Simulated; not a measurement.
One geometry of In(NCMe)H3 (C₂H₆InN), several levels of theory.

```yaml
crystal:
  periodic: [false, false, false]
  atoms:
    - {symbol: In, position_ang: [0.000521, 0.005050, -2.691257]}
    - {symbol: N, position_ang: [-0.009236, 0.000206, -0.254404]}
    - {symbol: C, position_ang: [-0.004856, -0.001568, 0.911909]}
    - {symbol: C, position_ang: [0.000935, -0.004391, 2.363918]}
    - {symbol: H, position_ang: [-1.037335, -0.038935, 2.749527]}
    - {symbol: H, position_ang: [0.493228, 0.912274, 2.745088]}
    - {symbol: H, position_ang: [0.551744, -0.888800, 2.741217]}
    - {symbol: H, position_ang: [1.745531, 0.006692, -2.844170]}
    - {symbol: H, position_ang: [-0.871415, 1.515031, -2.857773]}
    - {symbol: H, position_ang: [-0.869118, -1.505548, -2.864054]}
basis:
  gaussian: {orbitals: def2-TZVP, initial_orbitals: start.molden}
hamiltonian: {xc: hf}
scf: {omitted_lower_state_checks: [starts]}
output: {orbitals: {seedname: orbitals}}
```

The file start.molden holds the orbitals of an earlier run on this structure, at another level or in another basis.

```sh
$ dft run in.yaml --threads 4 --pin off --events-out ev --progress --plain --max-ram 3916MiB
```

Output, abridged:

```
Functional definition: HF
1456 factors; their error is unknown
mean field evaluation 1: about -8785.5929 eV, gradient 2.2e1 eV
mean field evaluation 2: about -8786.3925 eV, gradient 7.4e-1 eV
mean field evaluation 4: about -8786.6409 eV, gradient 8.5e-1 eV
mean field -8786.64158077 eV, -322.9031222938 hartree, gradient 1.5e-5 eV, S^2 0.000000; 0 other end points of the search recorded, 0 dependent functions left out
reference -8786.64158077 eV, -322.9031222938 hartree; 23, 23 occupied and 156, 156 virtual orbitals, 1456 factors
Total energy: -8786.64158077 eV, -322.9031222938 hartree
Checks for a lower state left out: starts
```

It took 1.1 s on 4 threads of Arm Neoverse V1 on a shared host.

The first input with `hamiltonian: {xc: {name: wB97M-V}}` (abridged; 7 s):

```
Functional definition: wB97M-V
mean field -8832.67560699 eV, -324.5948415543 hartree, gradient 6.9e-6 eV, S^2 0.000000
Total energy: -8832.67568706 eV, -324.5948444969 hartree
Checks for a lower state left out: starts
```

First input, but with `hamiltonian: {xc: {name: B97M-V}}`, `output: {forces: true, orbitals: {seedname: orbitals}}` (abridged; 8.5 s):

```
Functional definition: B97M-V
mean field -8835.99323161 eV, -324.7167620104 hartree, gradient 2.7e-5 eV, S^2 0.000000
Total energy: -8835.99333059 eV, -324.7167656479 hartree
Atom 0 force     0.000108    -0.000124     0.070058 eV/Å
Atom 1 force     0.009452    -0.002859     2.441849 eV/Å
Atom 2 force    -0.007081     0.001273    -1.945544 eV/Å
Atom 3 force     0.001579     0.000071     0.270480 eV/Å
Atom 4 force     0.681677     0.022572    -0.279134 eV/Å
Atom 5 force    -0.323711    -0.601932    -0.276080 eV/Å
Atom 6 force    -0.362128     0.580952    -0.273332 eV/Å
Atom 7 force    -0.017892    -0.000049    -0.003823 eV/Å
Atom 8 force     0.009046    -0.015480    -0.002315 eV/Å
Atom 9 force     0.008951     0.015575    -0.002161 eV/Å
Dipole moment:     0.000813    -0.002795     1.513429 e Å
Checks for a lower state left out: starts
```

The first input with `hamiltonian: {xc: {name: BHLYP}, dispersion: d4}` (abridged; 2.1 s):

```
Functional definition: BHLYP
mean field -8831.41102763 eV, -324.5483691201 hartree, gradient 1.6e-5 eV, S^2 0.000000
Total energy: -8831.61098172 eV, -324.5557172974 hartree
Checks for a lower state left out: starts
```

The first input with `hamiltonian: {xc: pbe, dispersion: d4}` (abridged; 1.5 s):

```
Functional definition: PBE
mean field -8831.05016948 eV, -324.5351078275 hartree, gradient 2.3e-5 eV, S^2 0.000000
Total energy: -8831.20960780 eV, -324.5409670776 hartree
Checks for a lower state left out: starts
```

The first input with `hamiltonian: {xc: pbe}`, `correlation: {method: rpa}` and without the key `output` (abridged; 3.7 s):

```
Functional definition: PBE
mean field -8831.05012055 eV, -324.5351060295 hartree, gradient 2.9e-6 eV, S^2 0.000000
7 core orbitals not correlated: weight in the atoms' cores, before any rotation towards them, 1.000 or more for the frozen orbitals, at most 0.000 for the correlated occupied ones
Total energy: -8819.81945876 eV, -324.1223868211 hartree
Checks for a lower state left out: starts
```

The first input with `hamiltonian: {xc: r2scan, dispersion: d4}` (abridged; 3 s):

```
Functional definition: r2SCAN
mean field -8835.57148339 eV, -324.7012630492 hartree, gradient 1.7e-5 eV, S^2 0.000000
Total energy: -8835.61192502 eV, -324.7027492517 hartree
Checks for a lower state left out: starts
```

Geometry: PBE-D4/def2-SVP.

In the def2 sets In takes a core potential; there is no spin–orbit coupling. Correlated methods freeze 7 core orbitals; core or outer-core shells of In are correlated, in sets that lack core-valence functions.
